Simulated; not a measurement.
An input meant for Sb₄⁻ (charge -1, doublet; atoms displaced at random, 0.08 Å in each coordinate).

```yaml
crystal:
  periodic: [false, false, false]
  atoms:
    - {symbol: Sb, position_ang: [0.325449, -0.329232, -1.521270]}
    - {symbol: h, position_ang: [-0.196282, -1.847861, 0.735243]}
    - {symbol: Sb, position_ang: [1.356871, 1.435634, 0.706567]}
    - {symbol: Sb, position_ang: [-1.307789, 0.711001, 0.085304]}
basis:
  gaussian: {orbitals: def2-SVP}
total_charge: -1
magnetization: {spin_polarized: true, initial_magnetization: 1}
hamiltonian: {xc: {name: wB97X}}
scf: {omitted_lower_state_checks: [starts]}
output: {forces: true}
```

```sh
$ dft run in.yaml --threads 4 --pin off --events-out ev --progress --plain --max-ram 8704MiB
```

Shortened log:

```
Error: YAML parse error: error: line 5 column 16: `h` is not an element symbol (H … Og, case-exact)
 --> <input>:5:16
3 |   atoms:
4 |     - {symbol: Sb, position_ang: [0.325449, -0.329232, -1.521270]}
5 |     - {symbol: h, position_ang: [-0.196282, -1.847861, 0.735243]}
6 |     - {symbol: Sb, position_ang: [1.356871, 1.435634, 0.706567]}
7 |     - {symbol: Sb, position_ang: [-1.307789, 0.711001, 0.085304]}
```

In this input an element symbol is wrong. The input was rejected before any iteration.

Cost: the run behind this (4 atoms in its input) lasted 0.05 s of wall time on 4 threads of Arm Neoverse N1. The host was shared with other jobs. The program was a development build.
